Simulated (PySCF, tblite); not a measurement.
Compound: CH9SSeSi3 (doublet state).
Z-matrix (Å and degrees, GFN2-xTB geometry), rows numbered from 1:
```
Si
Si  1  2.3272
C   2  1.9305  1  106.16
Se  3  1.9329  2  109.19  1  -154.84
Si  4  2.3944  3   97.59  2    81.05
S   5  2.0491  4  109.61  3    -0.57
H   1  1.4639  2  107.47  3  -174.22
H   1  1.4675  2  110.23  3   -57.60
H   1  1.4574  2  113.36  3    64.49
H   2  1.4719  1  117.81  3   116.51
H   2  1.4674  1  114.52  3  -120.12
H   3  1.0904  2  111.43  1   -35.52
H   3  1.0882  2  110.87  1    87.06
H   5  1.4568  4  100.50  3   122.69
H   5  1.4578  4  100.03  3  -122.47
```

Jobs on this species (15 atoms, 107 electrons) with PySCF (density fitting) and tblite. Hardware of each: an Arm Neoverse V2 with one thread, no GPU, shared host. The host was shared with other jobs, so the times are rough.

```
                                                                                                   level and settings                                                               work  basis functions  SCF cycles  wall time
                                                                                                             GFN2-xTB                                                  L-BFGS relaxation                –           –          –
UKS B3LYP, def2-TZVP with a decontracted core on Se, pcH-1 on C H S Si, non-relativistic, mean-field spin-orbit, GIAO  unrestricted SCF, g, hyperfine, density and orbital grids written              341          24    4.1 min
                                                                                                             GFN2-xTB                                      Hessian by finite differences                –           –          –
```

Question: Fill in the missing figures.

Answer: 
